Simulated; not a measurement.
Molecule: C$_{2}$H$_{5}$O$_{2}$Si, charge 0, multiplicity 2. It need not be the lowest isomer of its formula. SMILES: O(C(=O)[CH2])[SiH3]
Geometry from a B3LYP-D3(BJ)/def2-TZVP optimisation:
```xyz
10

C      2.2595     0.3091    -0.1472
C      0.9285    -0.1489     0.1501
O      0.6733    -1.1012     0.8671
O     -0.0494     0.5784    -0.4435
Si    -1.6640     0.1486    -0.1788
H      3.0923    -0.2200     0.2894
H      2.4224     1.1602    -0.7905
H     -1.9281    -1.2122    -0.6830
H     -2.0041     0.2648     1.2518
H     -2.4062     1.1480    -0.9708
```
Charge 0, spin multiplicity 2.

Property: atomisation energy (electronic, to ground-state atoms), in kcal/mol. Valence correlation only, unless marked. UHF or UKS for open shells. No spin-orbit coupling. No relativistic terms. The coupled-cluster limit lacks core correlation, which all-electron functionals hold. CBS marks a two-point X^-3 extrapolation of the correlation energy; Hartree-Fock from the larger set.

```
level                                        program  atomisation energy (kcal/mol)
------------------------------------  --------------  -----------------------------
SVWN5/def2-TZVPD                             unnamed                         1071.1
r2SCAN-D3(BJ)/def2-TZVPD             unnamed + dftd3                          934.8
B3LYP/def2-TZVPD                             unnamed                              …
PBE0-D3(BJ)/def2-TZVPD               unnamed + dftd3                              …
PBE0/def2-QZVPP                              unnamed                              …
r2SCAN0/def2-TZVPD                           unnamed                          912.9
HSE06/def2-TZVPD                             unnamed                              …
CCSD/6-31G                                   unnamed                          734.5
CCSD/cc-pV(Q+d)Z                             unnamed                          899.7
CCSD(T)/CBS(cc-pV(T+d)Z,cc-pV(Q+d)Z)         unnamed                          926.4
```

### Question
Complete the blanks.

### Answer

- B3LYP/def2-TZVPD, atomisation energy (kcal/mol): 920.0
- PBE0-D3(BJ)/def2-TZVPD, atomisation energy (kcal/mol): 927.1
- PBE0/def2-QZVPP, atomisation energy (kcal/mol): 924.6
- HSE06/def2-TZVPD, atomisation energy (kcal/mol): 924.3
